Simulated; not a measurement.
The gradient vanishes at this geometry of CH5AlN (charge +1).

```xyz
8

N     -0.2388    -0.5262     0.1684
C     -1.3292     0.1537     0.1629
Al     1.5388     0.1902    -0.2816
H     -0.3489    -1.5146     0.4342
H     -1.2977     1.2149    -0.1092
H     -2.2923    -0.2995     0.4236
H      1.3352     1.7078    -0.6349
H      2.6330    -0.9262    -0.1637
```
Charge +1, spin multiplicity 1.

A frequency calculation with PBE/def2-TZVP, restricted as run follows. What does it show?

Minimum. Modes (cm⁻¹): 157, 224, 387, 466, 555, 577 (the lowest ones). Another start of this set ends 22.1 kcal/mol lower at this level (bonds 1 Al–C, 1 Al–N, 3 C–H, 2 H–N).
